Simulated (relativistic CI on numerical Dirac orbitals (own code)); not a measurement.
Calculated at this level of theory: Dirac-Coulomb-Breit CI, separate exchange-only KLI orbitals for each configuration, QED by a radiative potential, unscaled Slater integrals (own radial code, finite nucleus).

Configuration list (outside the closed core [Ar] 3d10): 4s2.4p6.4d10.4f11, 4s2.4p6.4d9.4f12, 4s2.4p6.4d10.4f10.5s, 4s2.4p6.4d8.4f13, 4s2.4p6.4d10.4f9.5s2, 4s2.4p5.4d10.4f12, 4s2.4p6.4d10.4f10.5p, 4s2.4p6.4d10.4f9.5s.5p, 4s2.4p6.4d10.4f10.5d, 4s2.4p6.4d9.4f11.5s, 4s2.4p4.4d10.4f13, 4s2.4p6.4d10.4f9.5p2, 4s2.4p6.4d9.4f10.5s2, 4s.4p6.4d10.4f12, 4s2.4p5.4d9.4f13, 4s2.4p6.4d10.4f10.6s, 4p6.4d10.4f13, 4s.4p6.4d9.4f13, 4s.4p5.4d10.4f13, 4s.4p6.4d10.4f11.5s, 4p6.4d10.4f12.5s, 4p6.4d10.4f12.5p. Levels of other configurations are missing.

At this charge energies of transitions that change n are usually good to better than 1 %, and those within a shell (Δn = 0) to a few per cent.

Outline of the computed level scheme of Rf XLVIII. Lowest level of each configuration: 4s2.4p6.4d10.4f11 4I°_15/2 at 0.000 eV; 4s2.4p6.4d10.4f10.5s 6I_17/2 at 376.084 eV.

LS names give the leading component of a level, which can be under half, so a name can repeat, a term be missing and a line seem to break the LS rules.

Timing: the calculation behind this took 16 s of wall time on one thread (processor not recorded).
